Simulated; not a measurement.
Harmonic frequencies (cm⁻¹) at PBE0-D4/def2-TZVP from the program: 17, 73, 168, 171, 203, 479, 540, 546, 643, 648, 653, 683, 1439, 2051, 2360.

Each molecule was computed in one conformer, which needn't be the lowest.

Which molecule is it?
A. `O=C=[N][SnH]([F])[F]`
B. `O=C=[N][SnH2][Cl]`
C. `[NH2][Sn]([F])([Cl])[Cl]`
D. `[F][SnH]([SH])[Cl]`

A.

Wall times of runs on species here: PBE0-D4/def2-TZVP vibrational analysis (4 runs), 39 s to 2.1 min each. They ran on 2 to 4 threads of AMD EPYC 7R13 or Arm Neoverse V1 (where recorded), plus one NVIDIA H100 GPU for one of the runs. Some shared hosts and GPUs; development build.
